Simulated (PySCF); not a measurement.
## Stationary points of AcH₂⁺

All numbers come from PySCF, PBE0, basis Ac Stuttgart RSC 1997 with ECP60, H def2-TZVP (scalar-relativistic core potentials, no spin–orbit coupling, density fitting).

Relaxations began from a few typed shapes. The search is not exhaustive: other isomers or separated fragments can lie lower, and high-lying points may rest on an excited occupation.

(1) Order these stationary points by electronic energy, lowest first, in kJ/mol from the lowest minimum.
A. singlet C2v: Ac–H 2.091 Å (×2); H–Ac–H 102.9°
B. singlet D∞h: Ac–H 2.205 Å (×2); H–Ac–H 180.0°

(2) Which of them are minima?

Answers

(1) A (0.0), B (128.1).

(2) By energy in kJ/mol, 0.0: minimum; 128.1: saddle point, 2 imaginary modes.

Formally Ac is in oxidation state +3, with 0 electrons left for the f, d and s shells; the Mulliken f population is 0.14.

For the lowest minimum: spin–orbit coupling, left out here, can matter for elements this heavy.

Of two timed runs behind this (inputs of 3 atoms), the shorter took 25 s of wall time and the longer 31 s, on 4 threads (processor not recorded).
